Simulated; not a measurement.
Results of a calculation; reference values are marked as such.
All-electron atom: Th I in [Rn] 6d2 7s2 (the NIST ground configuration). Level of theory: scalar-relativistic Kohn-Sham, PBEsol, spin-polarised, spherical densities, point nucleus; open shells are filled with parallel spins first (spin-orbit coupling, left out, can overturn this in heavy ions); hard spherical wall at 10 bohr (a radial shooting solver on a logarithmic mesh with Libxc functionals).

Normalised radial functions P(r) = r R(r), r in bohr:

```
   r/bohr * 6p down (the largest magnitude, 0.856, reaches the edge; | marks zero)
 0.000889                             *
 0.001215                             *
 0.001659                             *
 0.002267                             *
 0.003097                             *
 0.004231                             |*
 0.005734                             |*
 0.007833                             |*
   0.0107                             | *
  0.01462                             |  *
  0.01997                             |   *
  0.02729                             |    *
  0.03728                             |    *
  0.05052                             | *
  0.06902                           * |
  0.09429                       *     |
   0.1288                       *     |
    0.176                             *
   0.2404                             |        *
   0.3284                             |       *
   0.4451                        *    |
   0.6081              *              |
   0.8308                      *      |
    1.135                             |             *
    1.551                             |                          *
    2.118                             |                      *
    2.894                             |           *
    3.922                             |   *
    5.358                             |*
     7.32                             *
       10                             *
```

6p down: eigenvalue -22.797 eV, 4 radial nodes at r = 0.0613, 0.174, 0.404, 0.925 bohr, <r> = 1.87 bohr, 90 % of the charge inside 2.69 bohr.

Cost: the run behind this needed 0.45 s on one thread (processor not recorded).
